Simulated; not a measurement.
A set of 12 reactions (atomization), with CCSD(T)/CBS values in kJ/mol:

```csv
reaction,ΔE
`C#CC[TeH]` → 3 C• + 4 H• + Te•,3037.3
`CC[BH][AlH][CH3]` → Al• + B• + 3 C• + 10 H•,5339.2
`CNC(O)(F)F` → 2 C• + 2 F• + 5 H• + N• + O•,4256.6
`N[C]1=C[SiH2][GaH]1` → 2 C• + Ga• + 6 H• + N• + Si•,3795.1
`BC([SiH3])OC` → B• + 2 C• + 9 H• + O• + Si•,4921.1
`C[NH2+][GaH3-]` → C• + Ga• + 8 H• + N•,3389.6
`C1[O][Zn][S]1` → C• + 2 H• + O• + S• + Zn (atom),1833.3
`C[CH](O)[SnH3]` → 2 C• + 8 H• + O• + Sn•,3987.5
`[SiH3][CH2][GeH2][Cl]` → C• + Cl• + Ge• + 7 H• + Si•,3447.0
`C[CH2][Al][Cl]`• → Al• + 2 C• + Cl• + 5 H•,3166.7
`C[O][Ag-][OH2+]` → Ag• + C• + 5 H• + 2 O•,2915.7
`FC1C=C1` → 3 C• + F• + 3 H•,2907.8
```

Computed with an electronic-structure code on PBE0-D4/def2-TZVP structures; ΔE is electronic, products minus reactants. CCSD(T)/CBS adds triple-zeta CCSD(T) − MP2 to the extrapolated MP2 energy (def2 sets, frozen cores). This one scheme is used for every species, atoms too. Functionals use def2-TZVPP. B3LYP here is the variant with VWN-RPA as its local correlation; programs differ in this. No spin–orbit coupling; open shells (•) take unrestricted orbitals. Spin–orbit coupling would lower the free atoms: a little for Al, B, C, Cl, F, O, S, Si; clearly for Ga, Ge; strongly for Sn, Te. Elements past krypton have def2 core potentials. Bonds to Ag, Ga, Ge, Sn, Te, Zn are less sure, by a few kJ/mol each and by 10 to 20 or more in all where they break to atoms, as the def2 sets lack core-valence functions. Scalar relativity is left out up to krypton. One conformer a species, not always the lowest.

Task: Give the mean, mean absolute and largest difference (level minus CCSD(T)/CBS, kJ/mol) for: r2SCAN-D4, B3LYP-D4, ωB97X-V, B2PLYP, PBE0, HF/def2-TZVPP, MP2/def2-TZVPP, SCS-MP2/def2-TZVPP, CCSD/def2-TZVPP, HF/def2-QZVPP, MP2/def2-QZVPP, HF/CBS(def2), MP2/CBS(def2), CCSD/CBS(def2). (An estimate is asked.)

Result: Computed: 
```csv
level,mean,mean absolute,largest
r2SCAN-D4,9.3,19.3,31.8
B3LYP-D4,-9.3,16.6,-39.3
ωB97X-V,8.0,14.2,26.2
B2PLYP,-45.8,45.8,-74.5
PBE0,-14.3,25.0,-59.6
HF/def2-TZVPP,-1002.0,1002.0,-1360.2
MP2/def2-TZVPP,-43.5,46.5,-92.2
SCS-MP2/def2-TZVPP,-58.0,58.0,-88.1
CCSD/def2-TZVPP,-144.9,144.9,-201.8
HF/def2-QZVPP,-997.1,997.1,-1354.7
MP2/def2-QZVPP,10.1,32.8,66.5
HF/CBS(def2),-996.4,996.4,-1353.9
MP2/CBS(def2),47.0,50.3,117.4
CCSD/CBS(def2),-54.4,54.4,-78.0
```

The largest T1 diagnostic in the set is 0.020, for `C1[O][Zn][S]1` (customary mark 0.02).

CCSD(T)/CBS is a level of theory with its own doubt, and the functionals carry their triple-zeta basis error, so these figures describe this set and don't rank the functionals.

Wall times of runs on species here (6 to 15 atoms): PBE0-D4/def2-TZVPP single point (12 runs), 1.8 to 6 s each on 2 to 4 threads; B3LYP-D4/def2-TZVPP single point (12 runs), 2.4 to 7.5 s each on 2 to 4 threads; wB97X-V/def2-TZVPP single point (12 runs), 5.5 to 14 s each on 2 to 4 threads; MP2/def2-QZVPP single point (11 runs), 2.7 to 42 s each on 2 to 4 threads, plus one NVIDIA H100 GPU for one of the runs; PBE0-D4/def2-TZVP vibrational analysis (7 runs), 61 s to 2.9 min each on 2 to 4 threads; CCSD(T)/def2-TZVPP single point (11 runs), 3 s to 19 min each on 2 to 4 threads, plus one NVIDIA H100 GPU for one of the runs. They ran on various AMD EPYC and Arm Neoverse processors (where recorded). Some hosts and some GPUs were shared, and the program was a development build.
